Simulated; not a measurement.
Reaction (ligand exchange at the Si–N bond): `N[SiH2]N[SiH](N)Cl` + `O=CO` → `N[SiH2]OC=O` + `N[SiH](N)Cl`

Computed with an electronic-structure code on PBE0-D4/def2-TZVP structures; ΔE is electronic, products minus reactants. CBS: MP2 limit from def2 TZ/QZ plus the TZ coupled-cluster correction, frozen cores. This one scheme is used for every species. Functionals use def2-TZVPP. Each species was taken in one conformer, which may not be the lowest.

CCSD(T)/CBS gives -5.9 kcal/mol.

Problem. Another level gave -5.6 kcal/mol. Which?
A. CCSD(T)/def2-TZVPP
B. HF/def2-TZVPP
C. PBE-D4/def2-TZVPP
D. B2PLYP/def2-TZVPP

Solution. A. CCSD(T)/def2-TZVPP -5.6, HF/def2-TZVPP -9.1, B2PLYP -6.8, PBE-D4 -3.8 kcal/mol.

Largest T1 diagnostic among the species: 0.016.

In def2-TZVPP, CCSD(T) changes the Hartree–Fock value by +3.6 kcal/mol (the triples alone add +0.6 kcal/mol) and MP2 changes it by +3.6 kcal/mol. The D4 term adds +2.4 kcal/mol with B3LYP and +1.4 kcal/mol with PBE0; it sums over pairs of atoms, weighted by their polarisabilities, and B3LYP, whose exchange is more repulsive, gets the larger term.

B3LYP here is the variant with VWN-RPA as its local correlation; programs differ in this.

CCSD(T)/CBS has its own doubt, a few kJ/mol and more with outer-core shells, so smaller differences from it don't rank the levels.

Wall-clock times of runs on species here (5 to 14 atoms): PBE-D4/def2-TZVPP single point (4 runs), 1.1 to 3.6 s each on 2 to 4 threads, plus one NVIDIA H100 GPU for one of the runs; PBE0-D4/def2-TZVP vibrational analysis (2 runs), 51 s to 2.4 min each on 2 threads. They ran on various AMD EPYC and Intel Xeon processors (where recorded). Some hosts and some GPUs were shared with other jobs. The program was a development build.
